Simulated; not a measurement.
Ac34+, 55 electrons, occupied as [Kr] 4d10 4f9.

Method: scalar-relativistic Kohn-Sham, exchange-only LDA, spin-polarised, spherical densities, point nucleus; open shells are filled with parallel spins first (spin-orbit coupling, left out, can overturn this in heavy ions); computed with a radial shooting solver on a logarithmic mesh with Libxc functionals.

Energy parts (Ry):
part                    energy
total              -50169.5961
kinetic             58463.1199
electron-nucleus  -121715.2325
Hartree             13839.4896
exchange             -756.9731

Orbitals (lengths in bohr, moments of r in powers of bohr; <r^-3> diverges for s and p1/2; r(90%) holds 90 % of the orbital's charge):
| orbital | occ. | eigenvalue (Ry) | r(90%) | <r^-3> | <r^4> | <1/r> |
|---|---|---|---|---|---|---|
| 1s down | 1 | -7954.006 | 0.0264 | - | 2.329e-07 | 115.9 |
| 1s up | 1 | -7954.004 | 0.0264 | - | 2.329e-07 | 115.9 |
| 2s up | 1 | -1538.228 | 0.0939 | - | 0.00003241 | 27.29 |
| 2s down | 1 | -1538.198 | 0.0939 | - | 0.00003240 | 27.29 |
| 2p up | 3 | -1305.416 | 0.0909 | 41330 | 0.00002863 | 23.16 |
| 2p down | 3 | -1305.390 | 0.0909 | 41330 | 0.00002862 | 23.16 |
| 3s up | 1 | -446.6865 | 0.227 | - | 0.001137 | 10.10 |
| 3s down | 1 | -446.1771 | 0.227 | - | 0.001134 | 10.11 |
| 3p up | 3 | -381.4317 | 0.237 | 9948 | 0.001320 | 8.931 |
| 3p down | 3 | -380.9026 | 0.237 | 9968 | 0.001316 | 8.939 |
| 3d up | 5 | -322.2554 | 0.222 | 1138 | 0.001010 | 8.319 |
| 3d down | 5 | -321.8373 | 0.222 | 1141 | 0.001005 | 8.327 |
| 4s up | 1 | -169.3863 | 0.469 | - | 0.02100 | 4.528 |
| 4s down | 1 | -168.6539 | 0.469 | - | 0.02109 | 4.521 |
| 4p up | 3 | -147.2254 | 0.502 | 2794 | 0.02738 | 4.051 |
| 4p down | 3 | -146.5361 | 0.503 | 2782 | 0.02752 | 4.044 |
| 4d up | 5 | -124.4139 | 0.522 | 300.0 | 0.03151 | 3.716 |
| 4d down | 5 | -123.7351 | 0.523 | 298.3 | 0.03174 | 3.707 |
| 4f up | 7 | -100.7448 | 0.515 | 70.20 | 0.02893 | 3.433 |
| 4f down | 2 | -99.98063 | 0.517 | 69.93 | 0.02935 | 3.426 |

The highest occupied level is 4f down at -1360.3 eV. Summed over all electrons, <r^2> = 4.228 bohr^2, which gives a Langevin (diamagnetic) susceptibility term of -3.35 x 10^-6 cm^3/mol.

Timing: the run behind this took 0.23 s of wall time on one thread (processor not recorded).
